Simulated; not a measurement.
The numbers below are computed, except where a source is named.
Neutral polonium, configuration [Xe] 4f14 5d10 6s1 6p5 (not the ground configuration).

Level of theory: scalar-relativistic Kohn-Sham, PBE, spin-polarised, spherical densities, point nucleus; open shells are filled with parallel spins first (spin-orbit coupling, left out, can overturn this in heavy ions) (a radial shooting solver on a logarithmic mesh with Libxc functionals).

Energy parts (eV):
part                       energy
total                  -603883.69
kinetic                 687790.19
electron-nucleus      -1511568.27
Hartree                 230853.53
exchange-correlation    -10959.14

Orbitals (lengths in bohr, moments of r in powers of bohr):
orbital	occ.	eigenvalue (eV)	<r>	<1/r>
1s up	1	-93292.29	0.01553	105.4
1s down	1	-93292.24	0.01553	105.4
2s up	1	-16838.64	0.06536	24.76
2s down	1	-16838.62	0.06536	24.76
2p up	3	-14358.84	0.05968	21.54
2p down	3	-14358.81	0.05968	21.54
3s up	1	-4088.031	0.1687	9.170
3s down	1	-4088.001	0.1687	9.170
3p up	3	-3382.313	0.1711	8.241
3p down	3	-3382.281	0.1711	8.241
3d up	5	-2685.818	0.1551	7.718
3d down	5	-2685.788	0.1551	7.718
4s up	1	-952.0890	0.3700	3.960
4s down	1	-952.0390	0.3700	3.960
4p up	3	-720.9950	0.3954	3.546
4p down	3	-720.9397	0.3954	3.546
4d up	5	-460.6327	0.4143	3.193
4d down	5	-460.5691	0.4143	3.193
4f up	7	-174.8365	0.4290	2.814
4f down	7	-174.7662	0.4290	2.814
5s up	1	-173.6299	0.8092	1.693
5s down	1	-173.5003	0.8090	1.693
5p up	3	-107.9040	0.9208	1.454
5p down	3	-107.7464	0.9198	1.455
5d up	5	-34.9456	1.174	1.118
5d down	5	-34.5370	1.166	1.124
6s up	1	-18.4553	2.032	0.6330
6s down	0	-17.1711	2.037	0.6337
6p up	3	-6.7580	2.714	0.4677
6p down	2	-5.6404	2.804	0.4547

The highest occupied level is 6p down at -5.640 eV. The configuration is held as typed, so some empty levels lie below it. The density falls to 0.001 e/bohr^3 at r = 4.77 bohr.

Run time: the calculation behind this took 0.32 s on one thread (processor not recorded).
